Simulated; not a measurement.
A geometry optimisation was started from the structure below. CH7OSi2 (charge +1), drawn as O[SiH2][CH+][SiH3].

```xyz
11

Si     1.2799    -0.6400    -0.0641
C     -0.2738     0.0498    -0.7758
Si    -1.7619     0.2817     0.2855
O      2.5468     0.5040    -0.2401
H      1.6337    -1.8747    -0.7795
H      1.0896    -0.9448     1.3622
H     -0.3109     0.3251    -1.8239
H     -2.1352     1.7037     0.2946
H     -2.8738    -0.5133    -0.2558
H     -1.4741    -0.1550     1.6601
H      2.2798     1.2634     0.3368
```
Charge +1, spin multiplicity 1.

Calculation: B3LYP (VWN5)-D3(BJ)/def2-TZVP, restricted as run.

After 42 energy evaluations the energy has fallen by 305.8 kJ/mol and it rearranges, SMILES [H]/[O+]=[SiH]/C[SiH3]. Against the intended bonding: No longer counted as bonds: Si1–H5 (1.47 → 2.38 Å). Newly counted as bonds: C2–H5 (2.71 → 1.09 Å). The end point (C1): minimum.

Final geometry:
```xyz
11

Si     1.3706    -0.2637     0.2076
C     -0.1395    -0.5473    -0.7004
Si    -1.7135     0.1848     0.1996
O      2.1617     1.0829    -0.0592
H     -0.3055    -1.6259    -0.7896
H      1.8827    -1.1471     1.2635
H     -0.0940    -0.0902    -1.6924
H     -1.5992     1.6513     0.1216
H     -2.8674    -0.3600    -0.5317
H     -1.6600    -0.2790     1.6009
H      2.9642     1.3942     0.3801
```

Bonds are judged by distance (1.2 times the sum of covalent radii, 1.32 for bridging hydrogen, 1.5 where pieces are held stiffly; atoms across a flat four-ring of two O, N, S or halogen bridges, and doubly bridged s-block atoms, are not joined).
